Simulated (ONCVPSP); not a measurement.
# Building the ONCV potential for einsteinium (PBE, scalar-relativistic).

* Element: einsteinium (Es)
* Generator: ONCVPSP 4.0.1
* Type: optimised norm-conserving Vanderbilt (ONCV)
* Functional: PBE
* Relativity: scalar-relativistic
* Frozen core: [Xe] 4f14 5d10
* Valence charge: 21
* Reference configuration: 5f10.5 6s2 6p6 6d0.5 7s2
* Partial waves: 6s+7s: rc 2.45 bohr, ncon 4, nbas 8, qcut 3.9 1/bohr, 2 projectors; 6p: rc 2.40 bohr, ncon 4, nbas 7, qcut 6.5 1/bohr, 2 projectors, debl 3.7 Ha; 6d: rc 4.00 bohr, ncon 3, nbas 8, qcut 4.7 1/bohr, 2 projectors, debl 1.3 Ha; 5f: rc 1.20 bohr, ncon 4, nbas 9, qcut 15.1 1/bohr, 2 projectors, debl 2.7 Ha
* Local potential: polynomial inside 0.85 bohr (lpopt 5, dvloc0 0 Ha)
* Core correction: Teter function, fcfact 3.25, rcfact 1.7

All-electron outer shells of the reference configuration (PBE, scalar-relativistic, ld1.x):

```
shell  level (eV)  outermost node (bohr)  outermost maximum (bohr)
   5d     -134.25                   0.38                      0.69
   6s      -60.28                   0.67                      1.15
   6p      -26.19                   0.77                      1.41
   5f       -6.84                   0.38                      0.84
   7s       -4.46                   1.52                      3.17
   6d       -1.21                   0.92                      2.26
```

(1) Estimate the cutoffs (Ha) at which the residual kinetic energy of the hardest occupied pseudo-wave falls to 1 and 0.1 mHa per electron.

(2) Does the potential have ghost states?

(3) Which valence shell sets the plane-wave cutoff?

Results:

(1) 80 Ha and 91 Ha.

(2) Ghosts flagged at negative energy: s at -458.3 eV, p at -254.5 eV, d at -186.0 eV; no localised positive-energy state flagged. A true bound ghost makes a file unfit for plane-wave use.

(3) 5f: 80 Ha for 1 mHa per electron, against 10 Ha for 6p.

Its largest configuration-test error is -40 meV (5f11 6s2 6p6 6d0 7s1). 2 of 4 tests not solved or not reliable.

Run time: the ONCVPSP run behind this took 5.5 s (wall time) on one thread (processor not recorded).
